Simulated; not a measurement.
Species: Dy+. Configuration: [Xe] 4f10 6s1. Method: Dirac Kohn-Sham, PBEsol, spin-unpolarised, spherical densities, finite nucleus; open shells fill j = l - 1/2 first; Fermi nuclear charge, rms radius 5.2218 fm; computed with a radial shooting solver on a logarithmic mesh with Libxc functionals.

Spin-orbit splittings of the eigenvalues, e(l+1/2) - e(l-1/2), with zeta = 2 splitting/(2l+1) and mean radii in bohr:

shell	occ.	splitting (eV)	zeta (eV)	<r> j=l-1/2	<r> j=l+1/2
2p	6	799.7	533.1	0.07439	0.08145
3p	6	166.0	110.7	0.2239	0.2372
3d	10	36.27	14.51	0.2097	0.2138
4p	6	37.16	24.78	0.5405	0.5713
4d	10	6.727	2.691	0.6039	0.6148
4f	10	0.8766	0.2504	0.8662	0.8867
5p	6	4.708	3.139	1.471	1.577
5d	0	0.2659	0.1064	2.739	2.824
6p	0	0.3903	0.2602	4.626	4.885

Timing: the run behind this took 0.18 s (wall time) on one thread (processor not recorded).
